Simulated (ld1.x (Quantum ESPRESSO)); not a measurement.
**Pa: TM pseudisation with LDA (PZ), scalar-relativistic reference atom.**

The input file (ld1.x (Quantum ESPRESSO) 7.5):

```
&input
   title='Pa', zed=91., rel=1, dft='PZ', iswitch=3,
   config='[Rn] 5f3 6d0 7s2 7p0',
   nld=4, rlderiv=4.35, eminld=-5.0, emaxld=5.0, deld=0.02
 /
 &inputp
   pseudotype=2, tm=.true., lloc=0,
   nlcc=.true., rcore=1.00,
   file_pseudopw='Pa.UPF', file_wfcaegen='ae.wfc', file_wfcncgen='nc.wfc', file_beta='beta', file_chi='chi'
 /
4
6P  2  1   6.00   0.00  2.00  2.00  0.0
6D  3  2   0.00   0.00  4.00  4.00  0.0
5F  4  3   3.00   0.00  1.15  1.15  0.0
6S  1  0   2.00   0.00  1.40  1.40  0.0
 &test
   configts(1)='5f3 6s2 6p6 6d0 7s2 7p0'
 /
```

Command:

```bash
ld1.x < Pa.in > Pa.out
```

The program printed (shortened: banner, matrices, multipoles, cross overlaps and the repeated all-electron block are left out):

```
[... start of the log left out ...]
       r < 1.00 : rho core = a sin(br)/r    a=  34.65  b=   2.57

      Integrated core pseudo-charge :  20.85

      Wfc   6P  rcut= 1.992  Using Troullier-Martins method

      Wfc   6D  rcut= 4.011  Using Troullier-Martins method

      Wfc   5F  rcut= 1.149  Using Troullier-Martins method

       Warning: n=2, l=0 expected 1 nodes, found 0
       Setting wfc to zero for this iteration
       (This warning will only be printed once per wavefunction)

     ------------------- End of pseudopotential generation -------------------

     Computing logarithmic derivative in   4.35102

       Warning: n=4, l=3 expected 0 nodes, found 1
       Setting wfc to zero for this iteration
       (This warning will only be printed once per wavefunction)

       Warning: n=1, l=0 expected 0 nodes, found 1
       Setting wfc to zero for this iteration
       (This warning will only be printed once per wavefunction)

       Warning: n=2, l=1 expected 0 nodes, found 1
       Setting wfc to zero for this iteration
       (This warning will only be printed once per wavefunction)

 %%%%%%%%%%%%%%%%%%%%%%%%%%%%%%%%%%%%%%%%%%%%%%%%%%%%%%%%%%%%%%%%%%%%%%%%%%%%%%
     Error in routine run_pseudo (1):
     Errors in PS-KS equation
 %%%%%%%%%%%%%%%%%%%%%%%%%%%%%%%%%%%%%%%%%%%%%%%%%%%%%%%%%%%%%%%%%%%%%%%%%%%%%%

     stopping ...
```

The run stopped because the pseudo-atom solver did not find the valence states with the expected number of nodes, which is the usual sign of a ghost state.

The run took about 0.72 s on one core of a shared server CPU.
